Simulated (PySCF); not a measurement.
B(H)(Cl)2(HNMe2) (C2H8BCl2N), SMILES CNC.ClBCl (of its parts, which are bonded in the computed structure), neutral, multiplicity 1. The structure is a stationary point at PBE-D3(BJ)/def2-SVP. The structure was generated by enumeration; whether it is a known compound was not checked.

Computed with PBE-D3(BJ)/def2-SVP (PySCF).

Harmonic wavenumbers (cm⁻¹): 94, 187, 211, 229, 248, 262, 332, 420, 478, 647, 695, 730, 896, 989, 997, 1026, 1031, 1103, 1141, 1205, 1252, 1357, 1364, 1388, 1410, 1417, 1424, 1443, 2495, 2991, 2994, 3097, 3102, 3115, 3119, 3377. Rotational constants (GHz): 2.346, 1.799, 1.273; symmetry number 1.

**Question.** Work out the zero-point energy and the ideal-gas rigid-rotor harmonic-oscillator thermochemistry at 298.15 K and 1 atm.

**Answer.** ZPE = ½ Σ hcν = ½ × 48264 cm⁻¹ = 288.68 kJ/mol. H − E(el) = 311.57 kJ/mol. Entropy in J/(mol K): translation 169.24, rotation 119.17, vibration 74.47, total 362.88. G − E(el) = 203.37 kJ/mol. Cp = 122.96 J/(mol K). Modes under 150 cm⁻¹ make the vibrational entropy uncertain.
